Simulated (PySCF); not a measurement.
# Basis-set dependence of population analyses: `O=C1[SiH2]CC=C1Cl`

Compound: C4H5ClOSi.
SMILES with atom numbers: `[O:1]=[C:2]1[SiH2:3][CH2:4][CH:5]=[C:6]1[Cl:7]` (hydrogens: H8, H9 on Si3; H10, H11 on C4; H12 on C5)

PBE0 throughout (PySCF), one geometry, spherical d and f functions. Geometry: PBE0-D3(BJ)/def2-SVP; no solvent, vibrations or thermal averaging. The first 7 of 10 kinds of atom are listed.

Mulliken charges (e):

```csv
basis,functions,O1,C2,Si3,C4,C5,C6,Cl7
STO-3G,48,-0.172,+0.014,+0.586,-0.310,-0.067,-0.026,-0.098
6-31G,81,-0.394,+0.107,+0.695,-0.709,-0.073,-0.305,+0.187
pcSseg-0,81,-0.454,-0.012,+0.953,-1.062,-0.089,-0.300,+0.145
6-31G*,116,-0.385,+0.221,+0.468,-0.616,-0.129,-0.158,+0.044
cc-pVDZ,131,-0.192,+0.068,+0.336,-0.178,+0.038,-0.169,-0.044
def2-SVP,131,-0.193,-0.033,+0.484,-0.282,-0.028,-0.046,-0.063
aug-cc-pVDZ,214,-0.592,+0.184,-0.232,+0.048,+0.599,+0.173,-0.257
"6-311+G(2d,p)",235,-0.338,-0.349,+0.570,-0.666,-0.561,+0.846,+0.098
def2-TZVP,259,-0.264,+0.054,+0.205,-0.293,-0.152,+0.093,-0.074
cc-pVTZ,288,-0.242,+0.070,+0.291,-0.260,-0.105,+0.004,-0.084
IGLO-III,313,-0.397,+0.086,+0.735,-0.540,-0.062,+0.029,+0.062
```

IAO charges (e):

```json
{"basis": "STO-3G", "functions": "48", "O1": "-0.163", "C2": "-0.042", "Si3": "+0.719", "C4": "-0.511", "C5": "-0.110", "C6": "-0.117", "Cl7": "-0.005"}
{"basis": "6-31G", "functions": "81", "O1": "-0.340", "C2": "+0.114", "Si3": "+0.560", "C4": "-0.534", "C5": "-0.101", "C6": "-0.090", "Cl7": "-0.009"}
{"basis": "pcSseg-0", "functions": "81", "O1": "-0.322", "C2": "+0.095", "Si3": "+0.564", "C4": "-0.549", "C5": "-0.098", "C6": "-0.101", "Cl7": "+0.004"}
{"basis": "6-31G*", "functions": "116", "O1": "-0.363", "C2": "+0.127", "Si3": "+0.668", "C4": "-0.546", "C5": "-0.099", "C6": "-0.090", "Cl7": "-0.006"}
{"basis": "cc-pVDZ", "functions": "131", "O1": "-0.356", "C2": "+0.128", "Si3": "+0.656", "C4": "-0.543", "C5": "-0.106", "C6": "-0.086", "Cl7": "-0.005"}
{"basis": "def2-SVP", "functions": "131", "O1": "-0.356", "C2": "+0.120", "Si3": "+0.672", "C4": "-0.543", "C5": "-0.103", "C6": "-0.086", "Cl7": "+0.004"}
{"basis": "aug-cc-pVDZ", "functions": "214", "O1": "-0.381", "C2": "+0.136", "Si3": "+0.662", "C4": "-0.549", "C5": "-0.106", "C6": "-0.084", "Cl7": "-0.007"}
{"basis": "6-311+G(2d,p)", "functions": "235", "O1": "-0.383", "C2": "+0.130", "Si3": "+0.695", "C4": "-0.559", "C5": "-0.105", "C6": "-0.089", "Cl7": "-0.001"}
{"basis": "def2-TZVP", "functions": "259", "O1": "-0.381", "C2": "+0.129", "Si3": "+0.702", "C4": "-0.562", "C5": "-0.105", "C6": "-0.089", "Cl7": "+0.001"}
{"basis": "cc-pVTZ", "functions": "288", "O1": "-0.376", "C2": "+0.131", "Si3": "+0.687", "C4": "-0.559", "C5": "-0.106", "C6": "-0.087", "Cl7": "-0.003"}
{"basis": "IGLO-III", "functions": "313", "O1": "-0.384", "C2": "+0.129", "Si3": "+0.703", "C4": "-0.562", "C5": "-0.107", "C6": "-0.089", "Cl7": "+0.003"}
```

Hirshfeld charges (e):

```tsv
basis	functions	O1	C2	Si3	C4	C5	C6	Cl7
STO-3G	48	-0.131	+0.031	+0.363	-0.088	-0.017	+0.034	-0.133
6-31G	81	-0.217	+0.057	+0.306	-0.138	-0.011	-0.010	-0.043
pcSseg-0	81	-0.212	+0.048	+0.331	-0.140	-0.018	-0.020	-0.023
6-31G*	116	-0.219	+0.061	+0.310	-0.141	-0.008	+0.001	-0.051
cc-pVDZ	131	-0.208	+0.051	+0.330	-0.148	-0.016	-0.010	-0.031
def2-SVP	131	-0.220	+0.054	+0.336	-0.151	-0.020	-0.010	-0.016
aug-cc-pVDZ	214	-0.230	+0.047	+0.345	-0.164	-0.023	-0.019	-0.011
6-311+G(2d,p)	235	-0.231	+0.046	+0.349	-0.158	-0.021	-0.022	-0.011
def2-TZVP	259	-0.229	+0.049	+0.341	-0.159	-0.019	-0.015	-0.017
cc-pVTZ	288	-0.224	+0.052	+0.337	-0.158	-0.018	-0.013	-0.022
IGLO-III	313	-0.236	+0.047	+0.343	-0.161	-0.025	-0.021	+0.002
```

ESP-fitted charges (e):

```tsv
basis	functions	O1	C2	Si3	C4	C5	C6	Cl7
STO-3G	48	-0.285	+0.288	+0.261	-0.197	-0.154	+0.092	-0.176
6-31G	81	-0.474	+0.531	+0.194	-0.202	-0.098	-0.143	-0.071
pcSseg-0	81	-0.456	+0.469	+0.304	-0.370	-0.106	-0.106	-0.076
6-31G*	116	-0.426	+0.491	+0.156	-0.122	-0.040	-0.213	-0.040
cc-pVDZ	131	-0.408	+0.481	+0.119	-0.086	-0.037	-0.226	-0.027
def2-SVP	131	-0.428	+0.492	+0.151	-0.122	-0.044	-0.214	-0.022
aug-cc-pVDZ	214	-0.469	+0.559	+0.132	-0.116	-0.008	-0.254	-0.028
6-311+G(2d,p)	235	-0.467	+0.545	+0.133	-0.110	-0.019	-0.246	-0.025
def2-TZVP	259	-0.457	+0.528	+0.139	-0.105	-0.025	-0.228	-0.026
cc-pVTZ	288	-0.440	+0.503	+0.145	-0.104	-0.035	-0.209	-0.033
IGLO-III	313	-0.470	+0.555	+0.140	-0.091	+0.002	-0.281	-0.004
```

Which scheme is steadiest as the basis changes?

Largest range over the bases for any column: Hirshfeld 0.13 e, IAO 0.22 e, ESP-fitted 0.37 e, Mulliken 1.18 e. Hirshfeld charges move least and Mulliken charges most, counted in e. Without the minimal STO-3G basis the ranges are Hirshfeld 0.05, IAO 0.14, ESP-fitted 0.28, Mulliken 1.18 e.

How much do the charges still move between the two largest bases, cc-pVTZ and IGLO-III?

At most, over all atoms: Mulliken 0.444 e, IAO 0.016 e, Hirshfeld 0.024 e, ESP-fitted 0.073 e.

What do the same runs give for the total energy, the frontier levels and the dipole moment?

| basis | energy (Eh) | HOMO (eV) | LUMO (eV) | μ (D) |
| --- | --- | --- | --- | --- |
| STO-3G | -968.5591 | -4.05 | 1.10 | 3.70 |
| 6-31G | -979.6282 | -6.94 | -1.93 | 4.74 |
| pcSseg-0 | -978.3765 | -7.14 | -2.18 | 4.65 |
| 6-31G* | -979.7437 | -6.80 | -1.86 | 4.38 |
| cc-pVDZ | -979.8025 | -6.81 | -1.93 | 4.16 |
| def2-SVP | -979.3790 | -6.89 | -2.00 | 4.15 |
| aug-cc-pVDZ | -979.8207 | -7.02 | -2.17 | 4.49 |
| 6-311+G(2d,p) | -979.8731 | -7.04 | -2.20 | 4.51 |
| def2-TZVP | -979.8949 | -6.99 | -2.14 | 4.38 |
| cc-pVTZ | -979.8954 | -6.96 | -2.10 | 4.34 |
| IGLO-III | -979.8948 | -7.00 | -2.15 | 4.36 |

The dipole is fixed by the density alone, so its range of 1.04 D shows that the density itself changes with the basis, not only its division among atoms.

Time and hardware: 11 timed runs behind this (inputs of 12 atoms) needed 4.4 to 45 s of wall time each (median 13 s), on one thread of Arm Neoverse V1 or Arm Neoverse V2. For example: PBE0/STO-3G NMR shielding, 4.4 s; PBE0/6-31G NMR shielding, 8.6 s; PBE0/def2-SVP NMR shielding, 12 s; PBE0/aug-cc-pVDZ NMR shielding, 28 s; PBE0/def2-TZVP NMR shielding, 35 s; PBE0/IGLO-III NMR shielding, 45 s. The times give a sense of scale, and aren't a controlled comparison. The hosts were shared, so the times are rough.
